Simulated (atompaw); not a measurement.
# PBE PAW (atompaw) dataset for Ti (Z = 22), scalar-relativistic all-electron reference.

atompaw 4.2.0.5 input, output lines left out:

```
Ti 22
GGA-PBE scalarrelativistic loggrid 1500 logderivrange -3 5 201
4 4 3 0 0 0
4 0 1
4 1 0
3 2 2
0 0 0
c
c
c
v
c
c
v
v
2
2.55 2.05 2.30 1.60
y
2.7
n
y
-0.2
n
y
0.4
n
custom rrkj gramschmidtortho sinc
3 0 ultrasoft
2.55
2.55
2.55
2.55
2.55
1.40
```

All-electron outer shells of the reference configuration (PBE, scalar-relativistic, ld1.x):

```csv
shell,level (eV),outermost node (bohr),outermost maximum (bohr)
3p,-46.15,0.37,0.90
3d,-11.37,–,0.98
4s,-10.35,1.24,2.74
4p,-6.61,1.37,3.35
```

Calculated quality:

```
Cutoffs needed                                           : 12 Ry and 18 Ry (the cutoffs (Ry, on a coarse ladder) from which the occupation-weighted sum of valence levels, in a spherical-Bessel basis at the reference potential, stays within 10 and 1 mRy of its value at 400 Ry)
Ghost test                                               : ghost state, extra bound levels that the all-electron valence spectrum of the same l lacks: p at -20.4 eV; a true bound ghost makes a file unfit for plane-wave use (spherical-Bessel basis up to 400 Ry, 20 bohr box)
Lowest eigenvalue of the overlap operator                : 0.52 (d channel)
Overlap eigenvalues printed by atompaw (projector basis) : 0.123, 1.71, 3.65, 6.44, 10.3, 19
Share of each valence orbital outside the PAW sphere     : 4s 69 %, 4p 85 %, 3d 11 %
```

Generation and tests took about 2.1 s on one core of a shared server CPU.
